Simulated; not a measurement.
Species: the chlorine ion Cl3+. Configuration: [Ne] 3s2 3p2. Method: Dirac Kohn-Sham, RPBE, spin-unpolarised, spherical densities, point nucleus; open shells fill j = l - 1/2 first; computed with a radial shooting solver on a logarithmic mesh with Libxc functionals.

Normalised radial functions P(r) = r R(r) (large component), r in bohr:

| r | 2p1/2 |
|---|---|
| 0.007851 | 0.0100 |
| 0.01006 | 0.0159 |
| 0.01279 | 0.0247 |
| 0.01639 | 0.0388 |
| 0.02083 | 0.0597 |
| 0.0267 | 0.0926 |
| 0.03394 | 0.1400 |
| 0.04349 | 0.2113 |
| 0.05529 | 0.3089 |
| 0.07085 | 0.4462 |
| 0.09007 | 0.6182 |
| 0.1154 | 0.8333 |
| 0.1467 | 1.0632 |
| 0.188 | 1.2918 |
| 0.239 | 1.4584 |
| 0.3063 | 1.5186 |
| 0.3894 | 1.4306 |
| 0.499 | 1.1890 |
| 0.6344 | 0.8603 |
| 0.8129 | 0.5135 |
| 1.033 | 0.2527 |
| 1.324 | 0.0927 |
| 1.684 | 0.0251 |
| 2.157 | 0.0042 |
| 2.743 | 0.0004 |
| 3.514 | 0.0000 |
| 4.468 | 0.0000 |
| 5.725 | 0.0000 |

2p1/2: eigenvalue -237.71 eV, 0 radial nodes, <r> = 0.404 bohr, 90 % of the charge inside 0.670 bohr.

Cost: the run behind this took 0.07 s on one thread of Arm Neoverse V2. The host was shared, so the time is rough.
